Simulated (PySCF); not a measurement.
A PySCF script (with the pyscf-properties extension) for the NMR shieldings of `InChI=1S/C3H11BClN/c1-2-3-4(5)6/h4H,2-3H2,1,6H3/t4-/m1/s1`, on a GFN2-xTB geometry:

```python
import basis_set_exchange as bse
import numpy as np
from pyscf import gto, dft
from pyscf.prop import nmr

atoms = """
C     1.735001    0.530827    0.404549
C     1.326097   -0.795501   -0.228505
C    -0.094383   -0.792246   -0.807110
B    -1.285574   -0.510975    0.254791
N    -1.504983    1.109515    0.360043
Cl   -2.937324   -1.018442   -0.433446
H     2.789282    0.511611    0.673259
H     1.166830    0.713850    1.314818
H     1.582831    1.354376   -0.292240
H     2.035204   -1.032359   -1.025891
H     1.402627   -1.582108    0.523529
H    -0.249939   -1.769369   -1.268896
H    -0.128860   -0.071495   -1.630836
H    -1.144843   -0.938398    1.350039
H    -2.277104    1.296508    0.994457
H    -1.766014    1.430608   -0.569811
H    -0.655848    1.575628    0.670262
"""
names = dict.fromkeys(["C", "B", "N", "Cl", "H"], "pcSseg-1")
basis = {el: gto.basis.parse(bse.get_basis(n, elements=[el], fmt="nwchem")) for el, n in names.items()}
mol = gto.M(atom=atoms, basis=basis, charge=0, verbose=0)
mf = dft.RKS(mol, xc="PBE0")
mf.grids.level = 2
mf.grids.alignment = dft.numint.BLKSIZE   # the property module wants whole blocks of grid points
mf.conv_tol = 1e-9
mf.kernel()

calc = nmr.RKS(mf)   # GIAO
C = mf.mo_coeff
Co = C[:, mf.mo_occ > 0]
resp = mf.gen_response(singlet=True, hermi=2)
def vind(x):   # induced exchange potential for any number of trial vectors
    d = np.einsum("pi,xij,qj->xpq", C, 2 * x.reshape(-1, C.shape[1], Co.shape[1]), Co, optimize=True)
    return np.einsum("xpq,pi,qj->xij", resp(d - d.transpose(0, 2, 1)), C, Co, optimize=True).ravel()
mo1, _ = nmr.rhf.solve_mo1(calc, with_cphf=vind)
sigma = calc.kernel(mo1)
for i, s in enumerate(sigma):   # ppm
    w = np.linalg.eigvalsh((s + s.T) / 2)
    print("%2d %-2s iso %8.1f  s11 %8.1f  s22 %8.1f  s33 %8.1f" % (i, mol.atom_pure_symbol(i), w.mean(), *w))
```

Q: Give the expected output.

A: 
```
 0 C  iso    168.5  s11    155.6  s22    165.6  s33    184.3
 1 C  iso    162.0  s11    156.6  s22    157.9  s33    171.6
 2 C  iso    156.4  s11    146.3  s22    151.1  s33    171.7
 3 B  iso    106.1  s11     95.1  s22    107.5  s33    115.6
 4 N  iso    197.4  s11    180.8  s22    194.7  s33    216.8
 5 Cl iso    928.4  s11    795.4  s22    988.8  s33   1000.9
 6 H  iso     30.3  s11     25.5  s22     27.3  s33     38.0
 7 H  iso     31.0  s11     27.1  s22     30.9  s33     34.9
 8 H  iso     31.4  s11     27.8  s22     30.1  s33     36.1
 9 H  iso     30.0  s11     24.3  s22     28.7  s33     37.1
10 H  iso     30.1  s11     25.8  s22     28.8  s33     35.9
11 H  iso     30.3  s11     24.6  s22     31.0  s33     35.3
12 H  iso     31.8  s11     28.5  s22     32.2  s33     34.8
13 H  iso     28.4  s11     25.7  s22     29.0  s33     30.5
14 H  iso     28.4  s11     22.6  s22     25.2  s33     37.5
15 H  iso     29.0  s11     25.3  s22     26.4  s33     35.3
16 H  iso     28.3  s11     20.6  s22     25.9  s33     38.3
```

These numbers come from an equivalent density-fitted implementation of the same equations, which agrees with the script to about 0.01 ppm for H and up to a few tenths of a ppm for heavy atoms, so last digits may differ.

Size and cost of the density-fitted run: 164 basis functions, 36 s wall time on 1 thread of an Arm Neoverse N1, shared host.
